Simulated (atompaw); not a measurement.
## Plane-wave convergence, PAW (atompaw) potential for carbon (C)

```json
{"Element": "carbon", "Generator": "atompaw 4.2.0.5", "Type": "PAW", "Functional": "PBEsol", "Relativity": "scalar-relativistic", "Frozen core": "[He]", "Valence charge": "4", "Reference configuration": "2s2 2p2", "Partial waves": "2s (bound): rc 2.35 bohr; 2s channel at 3 Ry: rc 2.35 bohr; 2p (bound): rc 2.35 bohr; 2p channel at 1.55 Ry: rc 2.35 bohr; 3d channel at 0.05 Ry: rc 2.35 bohr; 3d channel at 0.4 Ry: rc 2.35 bohr", "Local potential": "ultrasoft scheme with l = 3 at 0 Ry, radius 2.25 bohr", "Core correction": "smooth core density matched at 2.10 bohr", "Augmentation charge": "sinc compensation charge, radius 1.90 bohr; PAW radius 2.35 bohr; waves and projectors: custom rrkj gramschmidtortho"}
```

The pseudo-atom Hamiltonian at the reference potential is diagonalised in spherical Bessel functions j_l(qr) that vanish at 20 bohr, with q² up to the cutoff. All-electron valence levels (Ry): 2s -1.0031, 2p -0.3847.

**Question.** How do the lowest levels (Ry) of each channel move with the cutoff, and are there ghosts?

**Answer.**

| cutoff (Ry) | s #1 | p #1 | p #2 | d #1 | f #1 | f #2 | Σ f·Δε (mRy) |
| --- | --- | --- | --- | --- | --- | --- | --- |
| 8 | -1.0023 | -0.3744 | 0.0344 | 0.0729 | 0.1169 | 0.2527 | 22.1 |
| 10 | -1.0030 | -0.3812 | 0.0341 | 0.0729 | 0.1169 | 0.2527 | 7.1 |
| 12 | -1.0031 | -0.3838 | 0.0338 | 0.0729 | 0.1169 | 0.2527 | 2.0 |
| 15 | -1.0031 | -0.3845 | 0.0336 | 0.0729 | 0.1169 | 0.2527 | 0.4 |
| 18 | -1.0031 | -0.3846 | 0.0335 | 0.0729 | 0.1169 | 0.2527 | 0.3 |
| 21 | -1.0031 | -0.3846 | 0.0334 | 0.0729 | 0.1169 | 0.2527 | 0.2 |
| 400 | -1.0031 | -0.3847 | 0.0334 | 0.0729 | 0.1169 | 0.2527 | 0.0 |

Result: no extra level below or beside the all-electron valence levels (s, p, d, f tested); 10 mRy is reached at 10 Ry and 1 mRy at 15 Ry.

The atompaw run behind this took 1.4 s of wall time on one thread (processor not recorded).
